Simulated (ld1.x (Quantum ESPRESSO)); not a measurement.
Building the ultrasoft potential for boron (PBE, non-relativistic).

The input file (ld1.x (Quantum ESPRESSO) 7.5):

```
&input
   title='B', zed=5., rel=0, dft='PBE', iswitch=3,
   config='[He] 2s2 2p1 3d-2',
   nld=3, rlderiv=2.60, eminld=-3.0, emaxld=5.0, deld=0.02
 /
 &inputp
   pseudotype=3, tm=.true., lloc=-1, rcloc=1.90,
   nlcc=.true.,
   which_augfun='PSQ', rmatch_augfun_nc=.true.,
   file_pseudopw='B.UPF', file_wfcaegen='ae.wfc', file_wfcncgen='nc.wfc', file_beta='beta', file_chi='chi', file_wfcusgen='us.wfc'
 /
5
2S  1  0   2.00   0.00  1.60  1.80  0.0
2S  1  0   0.00  -0.30  1.60  1.80  0.0
2P  2  1   1.00   0.00  1.80  2.10  0.0
2P  2  1   0.00   0.85  1.80  2.10  0.0
3D  3  2  -2.00   0.10  2.00  2.40  0.0
 &test
   configts(1)='2s2 2p1'
 /
```

Command:

```bash
ld1.x < B.in > B.out
```

Output (shortened: banner, matrices, multipoles, cross overlaps and the repeated all-electron block are left out):

```
Program LD1 v.7.5

     !!!!!!!!!!!!!!!!!!! WARNING !!!!!!!!!!!!!!!!!!!!!!!
     Message from routine ld1_readin:
     US requires at least two energies per channel 3D
     !!!!!!!!!!!!!!!!!!!!!!!!!!!!!!!!!!!!!!!!!!!!!!!!!!!
     --------------------------- All-electron run ----------------------------

     B

     atomic number is  5.00
     dft =PBE   lsd =0 sic =0 latt =0  beta=0.20 tr2=1.0E-14
     Exchange-correlation= PBE
                           (   1   4   3   4   0   0   0)
     mesh =1059 r(mesh) = 101.04461 a.u. xmin = -7.00 dx = 0.01250
     1 Ry =  13.60569312 eV

     n l     nl                  e(Ry)          e(Ha)          e(eV)
     1 0     1S 1( 2.00)       -13.2693        -6.6346      -180.5377
     2 0     2S 1( 2.00)        -0.6937        -0.3469        -9.4387
     2 1     2P 1( 1.00)        -0.2652        -0.1326        -3.6089

     final scf error:  8.3E-15 reached in  36 iterations

     Etot =     -49.191483 Ry,     -24.595742 Ha,    -669.284224 eV

     Ekin =      48.993927 Ry,      24.496963 Ha,     666.596330 eV
     Encl =    -113.707858 Ry,     -56.853929 Ha,   -1547.074224 eV
     Eh   =      23.118008 Ry,      11.559004 Ha,     314.536527 eV
     Exc  =      -7.595560 Ry,      -3.797780 Ha,    -103.342857 eV

     normalization and overlap integrals

     s(1S/1S) =  1.000000  <r> =   0.3295  <r2> =    0.1475  r(max) =   0.2103
     s(2S/2S) =  1.000000  <r> =   1.9523  <r2> =    4.6007  r(max) =   1.5152
     s(2P/2P) =  1.000000  <r> =   2.3013  <r2> =    6.8884  r(max) =   1.5731

     ------------------------ End of All-electron run ------------------------

     --------------------- Generating US pseudopotential ---------------------

      Generating local potential from pseudized AE potential:
      Matching radius rcloc =   1.9000

      Local pseudo, rcloc= 1.898 Estimated cut-off energy=     6.68 Ry

      Computing core charge for nlcc:

       r > 0.69 : true rho core
       r < 0.69 : rho core = a sin(br)/r    a=   2.08  b=   3.83

      Integrated core pseudo-charge :   0.51
      Wfc-us  2S rcutus= 1.805  Estimated cut-off energy=    14.16 Ry
      Wfc-us  2S rcutus= 1.805  Estimated cut-off energy=    15.09 Ry
      Wfc-us  2P rcutus= 2.097  Estimated cut-off energy=    17.44 Ry
      Wfc-us  2P rcutus= 2.097  Estimated cut-off energy=    25.15 Ry
      Wfc-us  3D rcutus= 2.376  Estimated cut-off energy=    18.14 Ry

     Q pseudized with Bessel functions
     Expected ecutrho=     113.8723 due to l1=  1   l2=  1

     ------------------- End of pseudopotential generation -------------------

     Computing logarithmic derivative in   2.60995
     Computing logarithmic derivative in   2.60995
     Computing the partial wave expansion
     R is outside the sphere for l=    0 j= 0.00
     R is outside the sphere for l=    0 j= 0.00
     R is outside the sphere for l=    1 j= 0.00
     R is outside the sphere for l=    1 j= 0.00
     R is outside the sphere for l=    2 j= 0.00

     ---------------------- Testing the pseudopotential ----------------------

     B

     atomic number is  5.00   valence charge is  3.00
     dft =PBE   lsd =0 sic =0 latt =0  beta=0.20 tr2=1.0E-14
     mesh =1059 r(mesh) = 101.04461 xmin = -7.00 dx = 0.01250

     n l     nl             e AE (Ry)        e PS (Ry)    De AE-PS (Ry)
     1 0     2S   1( 2.00)       -0.69373       -0.69373        0.00000
     2 1     2P   1( 1.00)       -0.26525       -0.26525        0.00000

     eps = 4.7E-25  iter =  1

     Etot =     -49.191483 Ry,     -24.595742 Ha,    -669.284224 eV
     Etotps =    -5.797127 Ry,      -2.898564 Ha,     -78.873934 eV

     Ekin =       2.368314 Ry,       1.184157 Ha,      32.222558 eV
     Encl =     -10.292031 Ry,      -5.146016 Ha,    -140.030221 eV
     Ehrt =       3.995622 Ry,       1.997811 Ha,      54.363209 eV
     Ecxc =      -2.276416 Ry,      -1.138208 Ha,     -30.972223 eV
     (Ecc =      -0.571555 Ry,      -0.285778 Ha,      -7.776405 eV)
     Epseu=       0.407384 Ry,       0.203692 Ha,       5.542743 eV

     ---------------------- End of pseudopotential test ----------------------
```

Generation and configuration tests took about 0.74 s on one core of a shared server CPU.

Transferability test of the new file with ld1.x, input:

```
&input
   title='B', zed=5., rel=0, dft='PBE', iswitch=2,
   config='[He] 2s2 2p1 3d-2'
 /
 &test
   file_pseudo='B.UPF', nconf=8,
   configts(1)='2s2 2p1',
   configts(2)='2s2 2p0',
   configts(3)='2s1 2p0',
   configts(4)='2s2 2p0.5',
   configts(5)='2s1 2p2',
   configts(6)='2s0 2p3',
   configts(7)='2s2 2p1.3',
   configts(8)='2s1 2p1'
 /
```

```bash
ld1.x < B.test.in > B.test.out
```

Pseudopotential blocks of its output, shortened (energy terms left out):

```
     ---------------------- Testing the pseudopotential ----------------------

     n l     nl             e AE (Ry)        e PS (Ry)    De AE-PS (Ry)
     1 0     2S   1( 2.00)       -0.69373       -0.69373       -0.00000
     2 1     2P   1( 1.00)       -0.26525       -0.26525       -0.00000

     eps = 2.0E-15  iter =  1

     Etot =     -49.191483 Ry,     -24.595742 Ha,    -669.284227 eV
     Etotps =    -5.797127 Ry,      -2.898564 Ha,     -78.873933 eV

     ---------------------- End of pseudopotential test ----------------------

          ---------------------- Testing the pseudopotential ----------------------

     n l     nl             e AE (Ry)        e PS (Ry)    De AE-PS (Ry)
     1 0     2S   1( 2.00)       -1.43362       -1.43409        0.00047
     2 1     2P   1( 0.00)       -0.98243       -0.98843        0.00599  !

     eps = 5.8E-17  iter =  9

     Etot =     -48.587184 Ry,     -24.293592 Ha,    -661.062311 eV
     Etotps =    -5.192388 Ry,      -2.596194 Ha,     -70.646038 eV
     dEtot_ae =       0.604300 Ry
     dEtot_ps =       0.604739 Ry,   Delta E=      -0.000440 Ry

     ---------------------- End of pseudopotential test ----------------------

          ---------------------- Testing the pseudopotential ----------------------

     n l     nl             e AE (Ry)        e PS (Ry)    De AE-PS (Ry)
     1 0     2S   1( 1.00)       -2.31269       -2.31210       -0.00060
     2 1     2P   1( 0.00)       -1.87355       -1.90016        0.02662  !

     eps = 3.3E-17  iter = 10

     Etot =     -46.719206 Ry,     -23.359603 Ha,    -635.647181 eV
     Etotps =    -3.324364 Ry,      -1.662182 Ha,     -45.230282 eV
     dEtot_ae =       2.472277 Ry
     dEtot_ps =       2.472763 Ry,   Delta E=      -0.000485 Ry

     ---------------------- End of pseudopotential test ----------------------

          ---------------------- Testing the pseudopotential ----------------------

     n l     nl             e AE (Ry)        e PS (Ry)    De AE-PS (Ry)
     1 0     2S   1( 2.00)       -1.03816       -1.03655       -0.00161
     2 1     2P   1( 0.50)       -0.59458       -0.59376       -0.00082

     eps = 6.9E-15  iter = 15

     Etot =     -48.979185 Ry,     -24.489593 Ha,    -666.395763 eV
     Etotps =    -5.585114 Ry,      -2.792557 Ha,     -75.989351 eV
     dEtot_ae =       0.212298 Ry
     dEtot_ps =       0.212013 Ry,   Delta E=       0.000285 Ry

     ---------------------- End of pseudopotential test ----------------------

          ---------------------- Testing the pseudopotential ----------------------

     n l     nl             e AE (Ry)        e PS (Ry)    De AE-PS (Ry)
     1 0     2S   1( 1.00)       -0.72874       -0.72872       -0.00003
     2 1     2P   1( 2.00)       -0.29833       -0.29819       -0.00013

     eps = 1.9E-15  iter = 10

     Etot =     -48.761922 Ry,     -24.380961 Ha,    -663.439745 eV
     Etotps =    -5.367535 Ry,      -2.683767 Ha,     -73.029033 eV
     dEtot_ae =       0.429561 Ry
     dEtot_ps =       0.429592 Ry,   Delta E=      -0.000031 Ry

     ---------------------- End of pseudopotential test ----------------------

          ---------------------- Testing the pseudopotential ----------------------

     n l     nl             e AE (Ry)        e PS (Ry)    De AE-PS (Ry)
     1 0     2S   1( 0.00)       -0.75779       -0.75827        0.00048
     2 1     2P   1( 3.00)       -0.32646       -0.32655        0.00010

     eps = 7.5E-15  iter = 14

     Etot =     -48.330970 Ry,     -24.165485 Ha,    -657.576345 eV
     Etotps =    -4.936354 Ry,      -2.468177 Ha,     -67.162521 eV
     dEtot_ae =       0.860513 Ry
     dEtot_ps =       0.860773 Ry,   Delta E=      -0.000259 Ry

     ---------------------- End of pseudopotential test ----------------------

          ---------------------- Testing the pseudopotential ----------------------

     n l     nl             e AE (Ry)        e PS (Ry)    De AE-PS (Ry)
     1 0     2S   1( 2.00)       -0.51857       -0.51898        0.00041
     2 1     2P   1( 1.30)       -0.10171       -0.10209        0.00038

     eps = 2.5E-15  iter = 16

     Etot =     -49.245788 Ry,     -24.622894 Ha,    -670.023082 eV
     Etotps =    -5.851508 Ry,      -2.925754 Ha,     -79.613825 eV
     dEtot_ae =      -0.054305 Ry
     dEtot_ps =      -0.054381 Ry,   Delta E=       0.000076 Ry

     ---------------------- End of pseudopotential test ----------------------

          ---------------------- Testing the pseudopotential ----------------------

     n l     nl             e AE (Ry)        e PS (Ry)    De AE-PS (Ry)
     1 0     2S   1( 1.00)       -1.43947       -1.43053       -0.00894  !
     2 1     2P   1( 1.00)       -0.98915       -0.98253       -0.00662  !

     eps = 7.0E-16  iter =  9

     Etot =     -48.136393 Ry,     -24.068196 Ha,    -654.928989 eV
     Etotps =    -4.745493 Ry,      -2.372747 Ha,     -64.565725 eV
     dEtot_ae =       1.055091 Ry
     dEtot_ps =       1.051634 Ry,   Delta E=       0.003457 Ry

     ---------------------- End of pseudopotential test ----------------------
```
